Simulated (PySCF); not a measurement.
Calculated NMR parameters of FC(F)(F)C1=C[SiH2]C=C1

```
Formula                 : C5H5F3Si
SMILES                  : FC(F)(F)C1=C[SiH2]C=C1
InChI                   : InChI=1S/C5H5F3Si/c6-5(7,8)4-1-2-9-3-4/h1-3H,9H2
Degrees of unsaturation : 3
Carbon signals          : 5
Proton signals          : 4
```

Atoms are numbered as in `[F:1][C:2]([F:3])([F:4])[C:5]1=[CH:6][SiH2:7][CH:8]=[CH:9]1`. Each H is labelled by its parent atom.

All values are calculated (PySCF): shielding tensors at PBE0/pcSseg-1 (GIAO), coordinates at the GFN2-xTB level. Equivalent nuclei averaged, relativity neglected, one computed conformer, no solvent.

δ = σ(ref) − σ, references computed at the same level: ¹H (31.72 ppm) and ¹³C (186.93 ppm) and ²⁹Si (349.16 ppm) vs TMS; ¹⁹F (170.95 ppm) vs CFCl3.

| carbon | δC, type | δH (multiplicity) | HMBC from (2–3 bonds) | span of the C tensor (ppm) |
| --- | --- | --- | --- | --- |
| C2 | 131.7, C | – | H(C9), H(C6) | 17 |
| C5 | 157.1, C | – | H(C9), H(C6), H(C8), H(Si7) | 198 |
| C6 | 138.2, CH | 6.85 (m) | H(C9), H(C8), H(Si7) | 232 |
| C8 | 137.4, CH | 6.46 (m) | H(C9), H(C6), H(Si7) | 228 |
| C9 | 153.8, CH | 7.45 (m) | H(C6), H(C8), H(Si7) | 230 |

Other nuclei:
```csv
atoms,nucleus,environment,δ (ppm),σ (ppm)
H(Si7),¹H,"hydrogen on a silicon bonded to 2 C, in a 5-membered ring",4.74,26.97
F1/F3/F4,¹⁹F,fluorine of a CF3 group,-82.6,253.6
Si7,²⁹Si,"silicon bonded to 2 C, 2 H, in a 5-membered ring",-39.7,388.9
```

- Carbon types of the structure: 2 × C, 3 × CH, leaving 2 H on heteroatoms.
- δC 157.1: fully substituted alkene carbon; as expected for a trigonal carbon in a double bond.
- δC 153.8, 138.2, 137.4: alkene CH; as expected for a trigonal carbon in a double bond.
- δC 131.7: CF3 carbon; 3 electronegative neighbours deshield it.
- δH 7.45, 6.85, 6.46: hydrogen on an alkene CH; olefinic region.
- δH 4.74: hydrogen on a silicon bonded to 2 C, in a 5-membered ring.

Splittings by ¹⁹F in the carbon and heteronuclear signals aren't shown, as no couplings were computed. Shifts are as computed. Against solution values, carbons near 30 ppm lie about +3 ppm off and those near 130 ppm about +5 ppm. Of 1211 compounds with measured shifts, 218 miss one by over three times the rms of a fit or turn the order of signals round; such compounds aren't used in these exercises. Unscaled 19F shifts against computed CFCl3 carry errors that often reach 10 to 50 ppm. No couplings were computed; multiplicities are counted from neighbouring protons, with m where these are inequivalent, close in shift, in a saturated or five-membered ring or joined by F or P, and br s for small geminal =CH2 splittings.

Cost: the PBE0/pcSseg-1 NMR shielding run behind this (14 atoms in its input) took 85 s of wall time on one thread of AMD EPYC, with a peak memory of 0.88 GiB. The host was shared with other jobs.
